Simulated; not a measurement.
The numbers below are computed, except where a source is named.
Problem. Coulomb parameter of the 4f shell of the thulium ion Tm+ in the model configuration [Xe] 4f12 6s1 6p1, as a second difference U = [E(n + 0.5) + E(n - 0.5) - 2 E(n)] / (0.5)^2 with all orbitals relaxed. "Bare": the charge of the atom changes with n. "Screened": the 6p shell takes up the change at fixed total charge, which measures U(4f,4f) + U(6p,6p) - 2 U(4f,6p). Level of theory: scalar-relativistic Kohn-Sham, PBE, spin-unpolarised, spherical densities, finite nucleus; Fermi nuclear charge, rms radius 5.2256 fm (a radial shooting solver on a logarithmic mesh with Libxc functionals). Estimate both.

Solution. U(bare) = 17.113 eV, U(screened by 6p) = 9.319 eV, against the Slater integral F0(4f,4f) = 33.851 eV with frozen orbitals.

Cost: 5 timed runs behind this took 0.15 to 0.17 s of wall time each (median 0.16 s), on one thread of AMD EPYC 7R43. The hosts were shared with other jobs.
